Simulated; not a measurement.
Relaxed structures of CH4BNSi, closed shell (PBE0-D4/def2-TZVP; forces vanish, vibrations not checked; lower isomers may exist, and structures with a doubtful reference or unclear bonds are left out; Å). Basis: def2-TZVPP; cores frozen in the correlated methods.

Rank them by CCSD(T) energy, lowest first, and give each one's height above the lowest. Links in brackets join atoms within 1.22 times the sum of their covalent radii (1.1 for two metals). (Judge from chemistry; the value comes from the calculation.)
A.
CH₄BNSi ([SiH3][C]1[B][NH]1)
```
8
angstrom
Si -0.5566 1.0806 -0.5339
C 0.2997 -0.3667 0.2687
N 1.4875 -0.6539 0.6421
B 0.5875 -1.8192 0.9561
H -1.1586 0.5582 -1.7827
H -1.5990 1.5177 0.4240
H 0.3775 2.1988 -0.8336
H 2.3682 -0.1440 0.6067
```
B.
CH₄BNSi ([SiH3][C]1[BH][N]1)
```
8
angstrom
Si -0.5972 1.0713 -0.5536
C 0.3208 -0.3712 0.2036
N 1.5894 -0.6146 0.4511
B 0.6736 -1.6378 0.8203
H -1.3373 0.5530 -1.7302
H -1.5570 1.5640 0.4646
H 0.3431 2.1455 -0.9543
H 0.5645 -2.7103 1.2985
```
C.
CH₄BNSi ([SiH2][C]1[BH][NH]1)
```
8
angstrom
Si -0.4435 1.0986 -0.4216
C 0.4307 -0.1799 0.3604
N 1.6908 -0.7826 0.4501
B 0.6736 -1.5645 0.9188
H 2.6328 -0.5125 0.2243
H -1.8023 1.2944 0.1276
H 0.3083 2.3471 -0.7014
H 0.4056 -2.6062 1.4031
```
D.
CH₄BNSi ([NH3][C]1[BH][Si]1)
```
8
angstrom
Si 2.1928 -0.3887 0.4129
C 0.4622 -0.1411 0.1141
N -0.5276 0.8347 -0.4380
B 0.5100 -1.4388 0.7118
H -1.0529 0.4196 -1.2090
H -1.2026 1.1082 0.2777
H -0.0582 1.6776 -0.7808
H -0.0861 -2.3988 1.0858
```

The calculation gives: B (0.000 eV), C (0.992 eV), D (1.600 eV), A (2.506 eV). Heights count from the lowest.

T1 diagnostic: at most 0.019. The restricted Hartree–Fock reference is unstable towards an unrestricted one at one or more of these structures.

For scale, one of the runs: CCSD(T)/def2-TZVPP, 191 basis functions, launched by `dft run in.yaml --threads 2 --pin off --events-out ev --progress --plain --max-ram 4352MiB`. Time: 43 s of wall clock on 2 CPU threads of an Arm Neoverse V2; the host was shared. Peak host memory: 2 GiB.
